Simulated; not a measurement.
CH₅NO₂Si, SMILES `N[SiH2]OC=O`, relaxed with RKS PBE-D4/def2-SVP from a rough embedded geometry. The force threshold is 0.03 eV/Å; the program also tests the step.

Total charge 0; spin multiplicity 1.

Start:

```xyz
10

N    -1.008   -1.340    1.067
Si   -0.761   -0.218   -0.095
O     0.795    0.270    0.117
C     1.410    1.235   -0.770
O     0.846    1.815   -1.642
H    -0.290   -2.121    1.007
H    -0.778   -0.937    1.997
H    -1.667    0.896    0.148
H    -0.950   -0.948   -1.412
H     2.403    1.348   -0.416
```

Problem. How much energy does the relaxation release, and in how many steps? (Best estimate.)

Solution. The calculation gave: 71.15 kJ/mol, in 9 steps.

Problem. Which bonds change most? (Estimate.)

Solution. Computed: Si2–O3 from 1.645 to 1.758 Å; O3–C4 from 1.448 to 1.340 Å; N1–Si2 from 1.634 to 1.722 Å; C4–H10 from 1.061 to 1.122 Å.

Problem. Give the relaxed structure. (Best estimate.)

Solution. Computed: 
```xyz
10

N    -0.972   -1.393    1.145
Si   -0.656   -0.215   -0.070
O     1.001    0.355    0.075
C     1.407    1.281   -0.804
O     0.715    1.750   -1.686
H    -0.559   -2.326    1.078
H    -1.076   -1.110    2.122
H    -1.551    0.958    0.167
H    -0.785   -0.867   -1.407
H     2.476    1.569   -0.621
```
